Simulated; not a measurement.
Cost and result up the ladder for cis-TiCl2(guanMe)2 (C10H24Cl2N6Ti) (43 atoms). Charge 0, multiplicity 1. Geometry: r2SCAN-D4/def2-SVP.

```xyz
43

Ti    0.856    1.239    0.662
Cl    3.053    1.778    0.424
Cl    0.272    2.920    2.076
N     1.147   -0.739    0.023
C     0.894   -1.496   -1.168
C     1.090   -1.200    1.266
N     1.331   -2.500    1.634
C     2.285   -3.324    0.921
C     0.719   -3.083    2.809
N     0.785   -0.206    2.121
C     1.208   -0.152    3.503
H     0.486   -2.500   -0.949
H     1.802   -1.620   -1.787
H     0.157   -0.964   -1.795
H     2.822   -2.714    0.184
H     3.027   -3.732    1.631
H     1.805   -4.175    0.404
H    -0.128   -2.465    3.132
H     1.426   -3.188    3.654
H     0.333   -4.087    2.561
H     1.365    0.900    3.780
H     0.454   -0.562    4.199
H     2.157   -0.697    3.666
N     0.362    1.866   -1.226
C     0.823    2.997   -1.998
C    -0.924    1.483   -1.111
N    -1.888    1.698   -2.065
C    -1.559    1.777   -3.472
C    -3.272    1.921   -1.705
N    -1.125    0.881    0.055
C    -2.123   -0.115    0.322
H     0.031    3.756   -2.129
H     1.192    2.709   -2.999
H     1.665    3.466   -1.468
H    -0.545    1.395   -3.639
H    -2.260    1.147   -4.049
H    -1.623    2.807   -3.869
H    -3.358    2.039   -0.618
H    -3.933    1.096   -2.031
H    -3.633    2.852   -2.178
H    -1.658   -0.966    0.849
H    -2.928    0.261    0.981
H    -2.589   -0.503   -0.602
```

The program on 2 threads of AMD EPYC 7R13 on a shared host and a share (18 GiB) of an NVIDIA H100 80GB HBM3. Times are rough, and most runs start from the orbitals of an earlier one. CAM-B3LYP-D4/def2-TZVP serves as the yardstick here, not as an exact answer. Differences are given only for rows in sets of like size (and for xTB, whose basis is part of the method), since another set adds its own error. Binding counts from free atoms at the same level (Ti triplet, Cl doublet, N quartet, C triplet, H doublet; other spins of the atoms weren't run), without zero-point energy or a counterpoise term.

HSE06 is defined as in plane-wave codes, on full-range PBE exchange. Correlated methods freeze 31 core orbitals; core or outer-core shells of Ti are correlated, in sets that lack core-valence functions. The rows differ in basis, and correlated rows in double-zeta sets carry the largest basis error. Single mean-field runs in def2-SVP, def2-TZVP are fitted with def2-universal-jkfit.

Correlated methods converge slowly with the basis, most of all in double-zeta sets.

```tsv
level	functions	wall time	binding energy per atom (eV)	difference from CAM-B3LYP-D4/def2-TZVP (eV)
HF/STO-3G	140	3.6 s	3.63	–
PBE0-D4/def2-SVP	411	5.5 s	4.23	–
PBE0-D4/def2-TZVP	759	5.5 s	4.17	0.02
PBE-D4/def2-SVP	411	6.5 s	4.35	–
CAM-B3LYP-D4/def2-TZVP	759	8 s	4.16	0.00
HSE06-D4/def2-TZVP (with forces)	759	11 s	4.18	0.02
MP2/def2-SVP	411	11 s	4.00	–
```
